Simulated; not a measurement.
Reactions of C$_{4}$H$_{9}$Al, SMILES `C[CH]1[CH2][Al]1[CH3]`.

Gas-phase electronic energies from the program, PBE0-D4/def2-TZVP geometries. CCSD(T)/CBS is the MP2 limit (def2-TZVPP, def2-QZVPP) plus CCSD(T) − MP2 in def2-TZVPP, frozen cores. This one scheme is used for every species, atoms too. DFT in def2-TZVPP. B3LYP here is the variant with VWN-RPA as its local correlation; programs differ in this. No spin–orbit coupling; open shells (•) take unrestricted orbitals. Spin–orbit coupling would lower the free atoms: a little for Al, C. One conformer a species, not always the lowest.

```tsv
reaction	B3LYP-D4 (eV)	PBE-D4 (eV)	PBE0-D4 (eV)	CCSD(T)/CBS(def2) (eV)
`C[CH]1[CH2][Al]1[CH3]` → `C=[CH][Al]([CH3])[CH3]`	-1.35	-1.09	-1.10	-1.29
`C[CH]1[CH2][Al]1[CH3]` → Al• + 4 C• + 9 H•	54.02	54.99	54.39	54.01
`C[CH]1[CH2][Al]1[CH3]` + H₂ → `[CH3][Al]1[CH2][CH2]1` + CH₄	-0.77	-0.71	-0.75	-0.74
`C[CH]1[CH2][Al]1[CH3]` + `OC=S` → `COC=S` + `C[CH]1[CH2][AlH]1`	0.83	0.89	0.90	0.90
`C[CH]1[CH2][Al]1[CH3]` → `C=[C](C)[AlH][CH3]`	-0.98	-0.73	-0.74	-0.89
`C[CH]1[CH2][Al]1[CH3]` + `F[SiH](S)S` → `C[CH]1[CH2][AlH]1` + `CS[SiH](F)S`	0.53	0.54	0.55	0.56
`C[CH]1[CH2][Al]1[CH3]` + H₂ → `C[CH]1[CH2][AlH]1` + CH₄	-0.26	-0.21	-0.24	-0.23
`C[CH]1[CH2][Al]1[CH3]` → `CC/C=[CH]/[AlH2]`	-0.61	-0.35	-0.38	-0.54
`C[CH]1[CH2][Al]1[CH3]` → `C[CH]1[CH2][AlH]1` + `[CH2]` (triplet)	4.90	5.06	4.96	4.98
`C[CH]1[CH2][Al]1[CH3]` + `N=C(O)Cl` → `COC(=N)Cl` + `C[CH]1[CH2][AlH]1`	1.06	1.12	1.12	1.10
```

Largest T1 diagnostic: 0.018, for Al•.

Wall times of runs on species here (2 to 14 atoms): PBE0-D4/def2-TZVPP single point (15 runs), 0.05 to 6.5 s each; B3LYP-D4/def2-TZVPP single point (15 runs), 0.1 to 9 s each; PBE0-D4/def2-TZVP relaxation (15 runs), 0.15 s to 1.8 min each; CCSD(T)/def2-TZVPP single point (15 runs), 0.1 s to 8 min each. They ran on 2 to 4 threads of various AMD EPYC, Arm Neoverse and Intel Xeon processors (where recorded). Some hosts were shared, so the times are rough. The program was a development build.
